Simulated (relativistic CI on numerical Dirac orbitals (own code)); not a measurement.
In²⁺: computed level list

These numbers are calculated, not measured: Dirac-Coulomb-Breit CI, orbitals from a KLI potential per configuration, model QED (radiative potential, 1s self-energy scaled to tabulated hydrogen-like ionisation energies), valence Slater integrals scaled by 0.85, configuration energies shifted to the measured levels that pair with them (semi-empirical) (own radial code, finite nucleus).

CI space (outside the closed core [Kr]): 4d10 5s, 4d10 5p, 4d9 5s2, 4d10 6s, 4d10 5d, 4d10 6p, 4d10 4f, 4d10 7s, 4d10 6d, 4d10 8s, 4d10 7d, 4d10 7p, 4d10 5f, 4d9 5s 4f, 4d10 5g, 4d8 5s 5p2, 4d9 5s 5p, 4d9 5p2, 4d10 6f, 4d9 5p 5d, 4d9 5s 6p, 4d8 5s2 5p. Levels of other configurations are missing.

The lowest level is 4d10 5s 2S_1/2, with 100 % of that term; Hund's rules for 4d10 5s give 2S with J = 1/2, in agreement.

```csv
No.,Configuration,Term,J,E (cm⁻¹),%,Landé g,Lifetime (s),jj configuration (%)
1,4d10 5s,2S,1/2,0.0,100,2.002,,5s (100)
2,4d10 5p,2P°,1/2,57428.0,99,0.666,1.38e-09,5p1/2 (99)
3,4d10 5p,2P°,3/2,61276.3,99,1.334,1.13e-09,5p3/2 (99)
4,4d9 5s2,2D,5/2,115637.1,96,1.200,5.12e-08,4d5/2^5 (96)
5,4d9 5s2,2D,3/2,122346.4,95,0.799,1.28e-08,4d3/2^3 4d5/2^6 (95)
6,4d10 6s,2S,1/2,126874.2,100,2.002,6.21e-10,6s (100)
7,4d10 5d,2D,3/2,128454.7,98,0.799,4.72e-10,5d3/2 (98)
8,4d10 5d,2D,5/2,128740.7,99,1.200,4.92e-10,5d5/2 (99)
9,4d10 6p,2P°,1/2,144655.3,100,0.666,5.00e-09,6p1/2 (100)
10,4d10 6p,2P°,3/2,145850.9,99,1.334,4.93e-09,6p3/2 (99)
11,4d9 5s 5p‡,4P°,5/2,159290.3,92,1.581,1.67e-06,4d5/2^5 5s 5p1/2 (69)
12,4d10 4f,2F°,5/2,161956.7,96,0.860,1.58e-09,4f5/2 (96)
13,4d10 4f,2F°,7/2,161988.9,98,1.144,1.56e-09,4f7/2 (98)
14,4d9 5s 5p‡,4P°,3/2,163425.0,82,1.632,5.49e-09,4d5/2^5 5s 5p3/2 (40)
15,4d9 5s 5p‡,4F°,7/2,163702.6,76,1.244,9.01e-08,4d5/2^5 5s 5p1/2 (67)
16,4d9 5s 5p‡,4F°,5/2,164119.7,62,1.003,3.90e-08,4d5/2^5 5s 5p1/2 (71)
17,4d9 5s 5p‡,4F°,9/2,165208.7,99,1.334,1.02e+01,4d5/2^5 5s 5p3/2 (99)
18,4d9 5s 5p‡,4P°,1/2,167155.6,88,2.408,4.27e-09,4d3/2^3 4d5/2^6 5s 5p3/2 (54)
19,4d9 5s 5p‡,4F°,3/2,167235.8,88,0.508,1.88e-07,4d3/2^3 4d5/2^6 5s 5p1/2 (65)
20,4d10 7s,2S,1/2,169429.8,100,2.002,9.54e-10,7s (100)
21,4d9 5s 5p‡,4D°,7/2,170436.9,83,1.386,1.11e-06,4d5/2^5 5s 5p3/2 (94)
22,4d9 5s 5p‡,2F°,5/2,170520.3,43,1.123,1.85e-07,4d5/2^5 5s 5p3/2 (66)
23,4d10 6d,2D,3/2,170543.4,100,0.800,1.19e-09,6d3/2 (100)
24,4d10 6d,2D,5/2,170703.7,100,1.200,1.30e-09,6d5/2 (100)
25,4d9 5s 5p‡,2D°,3/2,171907.9,54,0.951,9.77e-09,4d5/2^5 5s 5p1/2 (33)
26,4d9 5s 5p‡,4F°,5/2,172713.9,29,1.103,2.28e-07,4d3/2^3 4d5/2^6 5s 5p3/2 (38)
27,4d9 5s 5p‡,2P°,1/2,174135.2,49,0.633,4.04e-10,4d5/2^5 5s 5p3/2 (51)
28,4d9 5s 5p‡,2P°,3/2,174981.6,81,1.316,2.39e-10,4d3/2^3 4d5/2^6 5s 5p1/2 (59)
29,4d9 5s 5p‡,4D°,1/2,175323.3,53,0.307,3.78e-10,4d3/2^3 4d5/2^6 5s 5p1/2 (54)
30,4d9 5s 5p‡,2F°,7/2,175920.5,74,1.179,8.99e-08,4d3/2^3 4d5/2^6 5s 5p3/2 (93)
31,4d9 5s 5p‡,4D°,3/2,176880.0,46,1.060,3.65e-09,4d3/2^3 4d5/2^6 5s 5p3/2 (68)
32,4d10 7p‡,2P°,1/2,177201.1,92,0.653,6.31e-09,7p1/2 (92)
33,4d10 7p‡,2P°,3/2,177638.4,96,1.332,1.06e-08,7p3/2 (96)
34,4d9 5s 5p‡,2D°,5/2,178459.2,68,1.243,5.58e-08,4d3/2^3 4d5/2^6 5s 5p3/2 (76)
35,4d10 5f‡,2F°,7/2,186733.9,94,1.143,2.61e-09,5f7/2 (94)
36,4d10 5f‡,2F°,5/2,186928.6,99,0.857,3.36e-09,5f5/2 (99)
37,4d10 5g‡,2G,9/2,187565.0,100,1.111,2.13e-09,5g9/2 (100)
38,4d10 5g‡,2G,7/2,187565.1,100,0.889,2.13e-09,5g7/2 (100)
39,4d10 8s,2S,1/2,189369.6,100,2.002,1.99e-09,8s (100)
40,4d10 7d,2D,3/2,190040.5,100,0.800,2.97e-09,7d3/2 (100)
41,4d10 7d,2D,5/2,190124.9,100,1.200,3.04e-09,7d5/2 (100)
42,4d9 5s 5p‡,2P°,3/2,191405.0,91,1.310,1.68e-10,4d5/2^5 5s 5p3/2 (72)
43,4d9 5s 5p‡,2F°,7/2,191590.9,90,1.144,4.18e-10,4d5/2^5 5s 5p3/2 (68)
44,4d9 5s 5p‡,2D°,5/2,194394.0,69,1.106,3.64e-10,4d5/2^5 5s 5p3/2 (62)
45,4d9 5s 5p‡,2P°,1/2,197665.6,95,0.662,1.89e-10,4d3/2^3 4d5/2^6 5s 5p3/2 (67)
```

Energies count from the lowest computed level; ° marks odd parity; lifetimes are radiative, by E1, M1, E2, M2, E3 decay to levels of this space only. Filled j subshells are mostly left out of the jj labels. ‡ marks configurations that were not tied to measured data.

The mean weight of the leading LS term, summed over parents, in these 45 levels is 86 %, and that of the leading jj configuration (from the same eigenvectors) 83 %.

Configurations whose levels could be paired with our table of measured levels were shifted onto them, all but the ground configuration, by the median error of their levels; single terms can still be off by 1,000 to 2,000 cm⁻¹ or more, and rates follow the energies as ν³ (E1, M1) or ν⁵ (E2). The others borrow a shift and can be off by several thousand cm⁻¹ or more. The fine structure of a lone outer electron comes out too small, for d and f at times inverted, and misplaced configurations move strength between like terms. 17 of the 17 excited levels that our extract of the measured tables holds in this range could be paired (the sources list more); they are missed by 49 cm⁻¹ on average and 247 at most, after the shifts were fitted to these levels, and levels without a partner can miss by more.

LS names give the leading component of a level, which can be under half, so a name can repeat, a term be missing and a line seem to break the LS rules.

The run behind this took 1.6 s on one thread of Intel Xeon 6975P-C (Granite Rapids). The host was shared with other jobs, which can slow a run.
